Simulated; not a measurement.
Q: These are the eigenvalues of the occupied orbitals of an atom or ion with whole-number occupations (hartree). All-electron calculation, scalar-relativistic Kohn-Sham, PBE, spin-unpolarised, spherical densities, finite nucleus; Fermi nuclear charge, rms radius of each element as measured or else 0.836 A^(1/3) + 0.57 fm. Program: a radial shooting solver on a logarithmic mesh with Libxc functionals.

orbital  eigenvalue
1s        -6089.679
2s        -1207.316
2p        -941.1650
3s        -318.4791
3p        -246.8084
3d        -197.9984
4s        -88.06250
4p        -64.80637
4d        -46.20442
4f        -28.14375
5s        -21.56388
5p        -13.96688
5d         -7.39763
6s         -3.62179
6p         -1.77109
5f         -1.38674
7s         -0.47668
6d         -0.39038
7f         -0.01347

Which element is it, and in what charge state? The configuration may be excited.

A: Z = 106, seaborgium, charge 0: Sg in [Rn] 5f14 6d3 7s2 7f1. The list shows which subshells hold electrons but not how many an open one holds; the 1s level, -6089.7 hartree, gives Z - s = 110.4 by -(Z - s)^2/2, which with screening and relativity narrows Z to a few neighbours, and the depths of the outer levels then fix element, charge and occupations together.

Cost: the run behind this took 0.26 s of wall time on one thread (processor not recorded).
